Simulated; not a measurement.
## Ligand exchange: NaBr + C3H7I → NaI + C3H7Br

Gas-phase species: NaBr, singlet; C3H7I (2-iodopropane) `CC(C)I`, singlet; NaI (Sodium Iodide), singlet; C3H7Br (2-bromopropane) `CC(C)Br`, singlet. The partners trade Br for I: Na–Br and C–I bonds give way to Na–I and C–Br.

Shapes, held fixed at every level: PBE0-D4/def2-TZVP. Programs: an electronic-structure code. The zero-point and thermal change to 298 K, harmonic and unscaled (PBE0-D4/def2-TZVP), is +0.8 kJ/mol.

| level | kind | ΔH(298 K) (kJ/mol) | less CCSD(T)/def2-TZVPP |
| --- | --- | --- | --- |
| HF/def2-SVP | Hartree–Fock | -19.0 | -15.7 |
| SPW92/def2-TZVPP | LDA | -6.8 | -3.5 |
| r2SCAN-D4/def2-TZVPP | meta-GGA | -5.0 | -1.7 |
| PBE0-D4/def2-TZVPP | global hybrid | -6.5 | -3.2 |
| r2SCAN0-D4/def2-TZVPP | global hybrid | -7.5 | -4.2 |
| MP2/def2-TZVPP | perturbation theory | -2.8 | +0.5 |
| CCSD(T)/def2-SVP | coupled cluster or CI | -9.9 | -6.6 |
| CCSD(T)/def2-TZVPP | coupled cluster or CI | -3.3 | 0.0 |

The highest level, CCSD(T)/def2-TZVPP, gives ΔH(298 K) = -3.3 kJ/mol; the levels span -19.0 to -2.8. That is about zero within the method's error. The column of differences is taken from that level and isn't an error. No measured value is set beside it here. For atoms past krypton def2 sets carry core potentials with scalar relativity. Relativity is left out for Br. Outer-core shells of Br, I, Na are correlated, in sets that cover them unevenly.

Run times: 28 timed runs behind this (inputs of 2 to 11 atoms) needed 0.4 s to 3.1 min of wall time each (median 2.3 s), on 2 to 4 threads of various AMD EPYC and Arm Neoverse processors. Among them: PBE0-D4/def2-TZVPP single point (4 runs), 0.75 to 3 s each; CCSD(T)/def2-TZVPP single point (4 runs), 2.3 s to 3.1 min each. This isn't a like-for-like benchmark. The hosts were shared with other jobs. The program was a development build.
